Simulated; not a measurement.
Reactions of `C1O[AsH][SiH2]1`.

Isolated molecules relaxed with PBE0-D4/def2-TZVP; ΔE leaves out vibrations. CCSD(T)/CBS is the MP2 limit (def2-TZVPP, def2-QZVPP) plus CCSD(T) − MP2 in def2-TZVPP, frozen cores. This one scheme is used for every species, atoms too. DFT in def2-TZVPP. No spin–orbit coupling; open shells (•) take unrestricted orbitals. Spin–orbit coupling would lower the free atoms: a little for C, O, Si. For As outer-core shells are correlated without core-valence functions, so the limit isn't a true one: a few kJ/mol of doubt a bond, and 10 to 20 or more in all where bonds break to atoms. Scalar relativity is left out up to krypton. One conformer a species, not always the lowest. Close contacts that the SMILES don't draw, and that count in the energies: Cl···Al 2.60 Å in `O[B]([AlH2])CCl`; Cl···B 2.18 Å in `[AlH2][BH]CCl`.

```tsv
reaction	CCSD(T)/CBS(def2) (kJ/mol)
`C1O[AsH][SiH2]1` → `O=C([SiH3])[AsH2]`	42
`C1O[AsH][SiH2]1` + `O[B]([AlH2])CCl` → `O[SiH]1CO[AsH]1` + `[AlH2][BH]CCl`	62
`C1O[AsH][SiH2]1` → As• + C• + 5 H• + O• + Si•	?
`C1O[AsH][SiH2]1` → `[AsH2][SiH]1CO1`	-34
```

Task: Fill in the missing values. (Estimate.)

Result: the program gave: `C1O[AsH][SiH2]1` → As• + C• + 5 H• + O• + Si•: +2902.9 kJ/mol.

Largest T1 diagnostic: 0.015, for `O=C([SiH3])[AsH2]`.

Wall times of runs on species here (9 to 10 atoms): PBE0-D4/def2-TZVPP single point (6 runs), 2.2 to 5 s each; PBE0-D4/def2-TZVP vibrational analysis (2 runs), 2.5 to 2.7 min each. They ran on 2 to 4 threads of various Arm Neoverse and Intel Xeon processors. The hosts were shared, so the times are rough. The program was a development build.
